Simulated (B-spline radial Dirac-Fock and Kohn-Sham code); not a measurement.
# Cf⁵⁺: non-radiative channels of the 1s vacancy

System: Cf⁵⁺ in the configuration [Rn] 5f7, inside a Watson sphere of charge -5 and radius 2 Å (a model of the Madelung potential; inside it an electron's potential energy is raised by 36.0 eV).

Level of theory: independent-particle radiative and Coulomb Auger rates from relativistic LDA hole-state orbitals, with Dirac-Fock energies; a radial B-spline solver. Kinetic energies are configuration averages from the vacuum level; the two-hole energies are estimated from single-hole states. The rates lack the Breit term, which in heavy atoms raises K-L1L1 and K-L1L2.

```
transition  kinetic energy (eV)  width (meV)  share (%)
    K-L1L1              82499.4          250       10.8
    K-L1L2              83413.2          417       18.0
    K-L2L2              84210.2         22.8        1.0
    K-L1L3              88666.2          185        8.0
    K-L2L3              89507.0          394       17.0
    K-L3L3              94749.4          114        4.9
    K-L1M1             101967.6          104        4.5
    K-L1M2             102360.1         98.9        4.3
    K-L2M1             102865.0         69.4        3.0
    K-L1M3             103612.2         47.1        2.0
    K-L2M3             104515.6         85.0        3.7
    K-L1N1             106989.6         28.1        1.2
    K-L1N2             107176.4         26.9        1.2
    K-L1N3             107518.2         12.9        0.6
    K-L2N1             107898.2         17.8        0.8
    K-L3M1             108075.1         29.3        1.3
    K-L2N3             108428.1         22.4        1.0
    K-L3M2             108473.9         70.8        3.1
    K-L3M3             109729.7         49.4        2.1
    K-L3M4             110346.1         12.6        0.5
    K-L3N2             113290.2         18.1        0.8
    K-L3N3             113632.8         13.0        0.6
    K-M1M2             121674.1         16.7        0.7
    K-M2M3             123311.1         15.6        0.7
```

The listed channels hold 92 % of the non-radiative rate. Summed by principal shells, of 2.31 eV in all: KLL 59.8 %, KLM 26.1 %, KLN 7.0 %, KMM 2.7 %, KLO 1.8 %, KMN 1.4 %.

Values without a named source are computed, but for edge energies of neutral atoms, which are taken from tables.
